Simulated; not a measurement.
# Nudged elastic band run: Cl₃GeH₃O

Input file:

```yaml
crystal:
  periodic: [false, false, false]
  atoms:
    - { symbol: Ge, position_ang: [-0.283891, 0.449145, -0.340447] }
    - { symbol: O, position_ang: [0.180988, -0.077696, 1.290591] }
    - { symbol: H, position_ang: [-0.608119, -0.304972, 1.822584] }
    - { symbol: Cl, position_ang: [1.554014, 0.855654, -1.358417] }
    - { symbol: Cl, position_ang: [-1.506366, 2.224552, -0.256497] }
    - { symbol: Cl, position_ang: [-1.396854, -1.085954, -1.36797] }
    - { symbol: H, position_ang: [1.540695, -2.798336, 2.514681] }
    - { symbol: H, position_ang: [1.326631, -2.146993, 2.164476] }
basis:
  gaussian: { orbitals: def2-SVP }
hamiltonian:
  xc: pbe
neb:
  order_check: false
  images: 7
  f_tol: 0.03
  max_iterations: 60
  final_atoms:
    - { symbol: Ge, position_ang: [0.66040001, -0.03069443, -0.19292467] }
    - { symbol: O, position_ang: [-0.2728453, -1.08721718, 2.18441234] }
    - { symbol: H, position_ang: [-0.85410442, -0.31816164, 2.35241518] }
    - { symbol: Cl, position_ang: [1.51117258, 0.77593733, -2.02453834] }
    - { symbol: Cl, position_ang: [-0.55255402, 1.59880592, 0.5964233] }
    - { symbol: Cl, position_ang: [-0.64727295, -1.63660937, -0.87366331] }
    - { symbol: H, position_ang: [1.82871977, -0.46802334, 0.69657654] }
    - { symbol: H, position_ang: [-0.86641766, -1.7186373, 1.73029996] }
  initial_path:
    images:
      - { positions_ang: [[-0.283891, 0.449145, -0.340447], [0.180988, -0.077696, 1.290591], [-0.608119, -0.304972, 1.822584], [1.554014, 0.855654, -1.358417], [-1.506366, 2.224552, -0.256497], [-1.396854, -1.085954, -1.36797], [1.540695, -2.798336, 2.514681], [1.326631, -2.146993, 2.164476]] }
      - { positions_ang: [[-0.22158669, 0.35069096, -0.24337531], [0.15634278, -0.10051548, 1.5061149], [-0.65707031, -0.35366571, 1.99350458], [1.66917903, 0.68394738, -1.2184831], [-1.41463734, 2.14766473, -0.30160797], [-1.32249932, -1.23575154, -1.2317348], [1.39997193, -2.46074572, 1.99071605], [1.19739792, -1.91622461, 1.97386665]] }
      - { positions_ang: [[-0.15928238, 0.25223693, -0.14630363], [0.13169756, -0.12333496, 1.72163881], [-0.70602162, -0.40235942, 2.16442517], [1.78434406, 0.51224075, -1.0785492], [-1.32290868, 2.07077745, -0.34671895], [-1.24814463, -1.38554908, -1.09549959], [1.25924885, -2.12315544, 1.4667511], [1.06816485, -1.68545622, 1.78325729]] }
      - { positions_ang: [[-0.09697807, 0.15378289, -0.04923194], [0.10705234, -0.14615444, 1.93716271], [-0.75497293, -0.45105314, 2.33534575], [1.89950909, 0.34053413, -0.9386153], [-1.23118003, 1.99389018, -0.39182992], [-1.17378995, -1.53534663, -0.95926439], [1.11852578, -1.78556516, 0.94278615], [0.93893177, -1.45468783, 1.59264794]] }
      - { positions_ang: [[-0.03467376, 0.05532886, 0.04783974], [0.08240712, -0.16897393, 2.15268661], [-0.80392424, -0.49974685, 2.50626633], [2.01467412, 0.1688275, -0.7986814], [-1.13945137, 1.91700291, -0.43694089], [-1.09943527, -1.68514417, -0.82302918], [0.9778027, -1.44797488, 0.4188212], [0.80969869, -1.22391944, 1.40203858]] }
      - { positions_ang: [[0.13909468, 0.03382303, -0.01235136], [-0.00640599, -0.39853474, 2.16061804], [-0.81646929, -0.45435055, 2.46780354], [1.88879874, 0.32060496, -1.10514564], [-0.99272703, 1.83745366, -0.17859984], [-0.98639469, -1.67301047, -0.83568771], [1.19053197, -1.20298699, 0.48826004], [0.39066961, -1.34759891, 1.48410393]] }
      - { positions_ang: [[0.31286312, 0.01231721, -0.07254246], [-0.09521909, -0.62809555, 2.16854948], [-0.82901433, -0.40895424, 2.42934075], [1.76292335, 0.47238242, -1.41160987], [-0.84600269, 1.75790441, 0.07974121], [-0.87335411, -1.66087677, -0.84834625], [1.40326123, -0.95799911, 0.55769887], [-0.02835948, -1.47127837, 1.56616927]] }
      - { positions_ang: [[0.48663157, -0.00918861, -0.13273357], [-0.1840322, -0.85765637, 2.17648091], [-0.84155937, -0.36355794, 2.39087796], [1.63704796, 0.62415987, -1.7180741], [-0.69927835, 1.67835516, 0.33808225], [-0.76031353, -1.64874307, -0.86100478], [1.6159905, -0.71301122, 0.62713771], [-0.44738857, -1.59495783, 1.64823461]] }
      - { positions_ang: [[0.66040001, -0.03069443, -0.19292467], [-0.2728453, -1.08721718, 2.18441234], [-0.85410442, -0.31816164, 2.35241518], [1.51117258, 0.77593733, -2.02453834], [-0.55255402, 1.59880592, 0.5964233], [-0.64727295, -1.63660937, -0.87366331], [1.82871977, -0.46802334, 0.69657654], [-0.86641766, -1.7186373, 1.73029996]] }
```

Command:

```bash
$ dft run input.yaml --threads 4 --pin off --max-ram 5120MiB --backend cpu --events-out ev --progress --plain --runs-dir out
```

Output, in part (warnings, iteration lines, the closing report on the highest movable image, with atoms numbered from 0):

```
NEB end point (image 0): max|allowed force component| = 1.376e-2 eV/Å (the criterion of neb.relax_end_points is 1.000e-2)
NEB end point (image 8): max|allowed force component| = 2.548e-2 eV/Å (the criterion of neb.relax_end_points is 1.000e-2)
NEB iter   1: max|band force component| = 1.414e1 eV/Å  barrier→ = 2.9432 eV  barrier← = 3.0511 eV  Δτ_max = 0.2000 Å  (248 SCF iters)
NEB iter   2: max|band force component| = 2.149e0 eV/Å  barrier→ = 1.6580 eV  barrier← = 1.7659 eV  Δτ_max = 0.2000 Å  (225 SCF iters)
NEB iter   3: max|band force component| = 1.070e0 eV/Å  barrier→ = 1.2762 eV  barrier← = 1.3840 eV  Δτ_max = 0.1946 Å  (216 SCF iters)
NEB iter   4: max|band force component| = 7.018e-1 eV/Å  barrier→ = 1.1383 eV  barrier← = 1.2462 eV  Δτ_max = 0.1475 Å  (196 SCF iters)
NEB iter   5: max|band force component| = 8.000e-1 eV/Å  barrier→ = 1.1978 eV  barrier← = 1.3056 eV  Δτ_max = 0.0750 Å  (190 SCF iters)
NEB iter   6: max|band force component| = 7.849e-1 eV/Å  barrier→ = 1.2184 eV  barrier← = 1.3262 eV  CI = image 4  Δτ_max = 0.0754 Å  (197 SCF iters)
NEB iter   7: max|band force component| = 7.708e-1 eV/Å  barrier→ = 1.3564 eV  barrier← = 1.4643 eV  CI = image 4  Δτ_max = 0.0752 Å  (187 SCF iters)
NEB iter   8: max|band force component| = 6.701e-1 eV/Å  barrier→ = 1.4867 eV  barrier← = 1.5946 eV  CI = image 4  Δτ_max = 0.1526 Å  (185 SCF iters)
NEB iter   9: max|band force component| = 6.286e-1 eV/Å  barrier→ = 1.6944 eV  barrier← = 1.8022 eV  CI = image 4  Δτ_max = 0.0646 Å  (192 SCF iters)
NEB iter  10: max|band force component| = 3.414e-1 eV/Å  barrier→ = 1.6456 eV  barrier← = 1.7535 eV  CI = image 4  Δτ_max = 0.0649 Å  (184 SCF iters)
NEB iter  11: max|band force component| = 1.528e-1 eV/Å  barrier→ = 1.6444 eV  barrier← = 1.7523 eV  CI = image 4  Δτ_max = 0.0325 Å  (180 SCF iters)
NEB iter  12: max|band force component| = 1.264e-1 eV/Å  barrier→ = 1.6409 eV  barrier← = 1.7488 eV  CI = image 4  Δτ_max = 0.0668 Å  (181 SCF iters)
NEB iter  13: max|band force component| = 1.757e-1 eV/Å  barrier→ = 1.6357 eV  barrier← = 1.7436 eV  CI = image 4  Δτ_max = 0.0333 Å  (178 SCF iters)
NEB iter  14: max|band force component| = 1.512e-1 eV/Å  barrier→ = 1.6332 eV  barrier← = 1.7410 eV  CI = image 4  Δτ_max = 0.0333 Å  (178 SCF iters)
NEB iter  15: max|band force component| = 1.427e-1 eV/Å  barrier→ = 1.6314 eV  barrier← = 1.7392 eV  CI = image 4  Δτ_max = 0.0333 Å  (176 SCF iters)
NEB iter  16: max|band force component| = 6.260e-2 eV/Å  barrier→ = 1.6300 eV  barrier← = 1.7378 eV  CI = image 4  Δτ_max = 0.0662 Å  (179 SCF iters)
NEB iter  17: max|band force component| = 1.102e-1 eV/Å  barrier→ = 1.6290 eV  barrier← = 1.7369 eV  CI = image 4  Δτ_max = 0.0333 Å  (178 SCF iters)
NEB iter  18: max|band force component| = 1.244e-1 eV/Å  barrier→ = 1.6286 eV  barrier← = 1.7365 eV  CI = image 4  Δτ_max = 0.0166 Å  (180 SCF iters)
NEB iter  19: max|band force component| = 1.278e-1 eV/Å  barrier→ = 1.6284 eV  barrier← = 1.7363 eV  CI = image 4  Δτ_max = 0.0083 Å  (184 SCF iters)
NEB iter  20: max|band force component| = 1.026e-1 eV/Å  barrier→ = 1.6283 eV  barrier← = 1.7361 eV  CI = image 4  Δτ_max = 0.0083 Å  (184 SCF iters)
NEB iter  21: max|band force component| = 7.028e-2 eV/Å  barrier→ = 1.6282 eV  barrier← = 1.7360 eV  CI = image 4  Δτ_max = 0.0167 Å  (187 SCF iters)
NEB iter  22: max|band force component| = 6.672e-2 eV/Å  barrier→ = 1.6281 eV  barrier← = 1.7360 eV  CI = image 4  Δτ_max = 0.0333 Å  (189 SCF iters)
NEB iter  23: max|band force component| = 8.296e-2 eV/Å  barrier→ = 1.6281 eV  barrier← = 1.7360 eV  CI = image 4  Δτ_max = 0.0334 Å  (186 SCF iters)
NEB iter  24: max|band force component| = 7.194e-2 eV/Å  barrier→ = 1.6282 eV  barrier← = 1.7360 eV  CI = image 4  Δτ_max = 0.0334 Å  (185 SCF iters)
NEB iter  25: max|band force component| = 9.598e-2 eV/Å  barrier→ = 1.6281 eV  barrier← = 1.7360 eV  CI = image 4  Δτ_max = 0.0335 Å  (180 SCF iters)
NEB iter  26: max|band force component| = 8.438e-2 eV/Å  barrier→ = 1.6281 eV  barrier← = 1.7359 eV  CI = image 4  Δτ_max = 0.0334 Å  (163 SCF iters)
NEB iter  27: max|band force component| = 8.178e-2 eV/Å  barrier→ = 1.6281 eV  barrier← = 1.7359 eV  CI = image 4  Δτ_max = 0.0336 Å  (150 SCF iters)
NEB iter  28: max|band force component| = 8.298e-2 eV/Å  barrier→ = 1.6281 eV  barrier← = 1.7359 eV  CI = image 4  Δτ_max = 0.0336 Å  (151 SCF iters)
NEB iter  29: max|band force component| = 8.175e-2 eV/Å  barrier→ = 1.6281 eV  barrier← = 1.7359 eV  CI = image 4  Δτ_max = 0.0336 Å  (146 SCF iters)
NEB iter  30: max|band force component| = 6.704e-2 eV/Å  barrier→ = 1.6281 eV  barrier← = 1.7359 eV  CI = image 4  Δτ_max = 0.0336 Å  (151 SCF iters)
NEB iter  31: max|band force component| = 5.164e-2 eV/Å  barrier→ = 1.6281 eV  barrier← = 1.7359 eV  CI = image 4  Δτ_max = 0.0335 Å  (146 SCF iters)
NEB iter  32: max|band force component| = 4.389e-2 eV/Å  barrier→ = 1.6281 eV  barrier← = 1.7359 eV  CI = image 4  Δτ_max = 0.0334 Å  (150 SCF iters)
NEB iter  33: max|band force component| = 5.761e-2 eV/Å  barrier→ = 1.6281 eV  barrier← = 1.7359 eV  CI = image 4  Δτ_max = 0.0167 Å  (149 SCF iters)
NEB iter  34: max|band force component| = 3.590e-2 eV/Å  barrier→ = 1.6281 eV  barrier← = 1.7359 eV  CI = image 4  Δτ_max = 0.0333 Å  (149 SCF iters)
NEB iter  35: max|band force component| = 4.424e-2 eV/Å  barrier→ = 1.6281 eV  barrier← = 1.7359 eV  CI = image 4  Δτ_max = 0.0333 Å  (147 SCF iters)
NEB iter  36: max|band force component| = 3.384e-2 eV/Å  barrier→ = 1.6281 eV  barrier← = 1.7359 eV  CI = image 4  Δτ_max = 0.0665 Å  (146 SCF iters)
NEB iter  37: max|band force component| = 2.966e-2 eV/Å  barrier→ = 1.6281 eV  barrier← = 1.7359 eV  CI = image 4  Δτ_max = 0.0000 Å  (346 SCF iters)
Total energy: -96137.15539837 eV, -3532.9752967856 hartree
Atom 0 at     0.121664    -0.202900    -0.014631 Å, force     0.002196     0.001171     0.000236 eV/Å
Atom 1 at     0.112781    -0.220352     1.950867 Å, force    -0.002261    -0.000973     0.000063 eV/Å
Atom 2 at    -0.709607    -0.043235     2.460233 Å, force    -0.000382     0.000246     0.000113 eV/Å
Atom 3 at     1.935485     0.486894    -0.983665 Å, force     0.000513     0.000474    -0.001068 eV/Å
Atom 4 at    -1.137943     1.596731    -0.087989 Å, force    -0.000659    -0.000423    -0.000120 eV/Å
Atom 5 at    -1.139161    -1.592805    -1.117503 Å, force     0.000668     0.000399     0.001140 eV/Å
Atom 6 at     1.009236    -1.639876     0.679520 Å, force    -0.003217    -0.001931    -0.000738 eV/Å
Atom 7 at     0.614644    -1.269057     1.582169 Å, force     0.003142     0.001037     0.000372 eV/Å
Dipole moment:    -0.119515    -0.212329     0.589706 e Å
```

It converged. Neighbouring images differ by up to 1.3 eV, so the band resolves the path poorly. A vibrational analysis at the climbing image gives one clearly imaginary mode, 1275i cm⁻¹: a first-order saddle point. The orbitals stay closed-shell, which can raise the energy where a bond breaks towards radicals; this wasn't checked here.

Final band (atoms are numbered from 1 in the order of the input):

```csv
image,path coordinate (Å),energy (eV),Ge1–O2 (Å),H7–H8 (Å),Ge1–H7 (Å)
0,0.00,0.00,1.78,0.77,4.69
1,1.00,0.01,1.78,0.77,4.24
2,1.99,0.03,1.78,0.77,3.56
3,2.99,0.32,1.79,0.77,2.60
4,3.99,1.63,1.97,1.05,1.83
5,5.23,0.42,2.74,1.87,1.54
6,6.47,0.05,3.33,2.55,1.54
7,7.71,-0.02,3.16,3.08,1.53
8,8.96,-0.11,2.76,3.15,1.53
```

Run time: 7.7 min on 4 threads of Arm Neoverse N1, with other jobs on the host, peak memory 0.2 GiB.
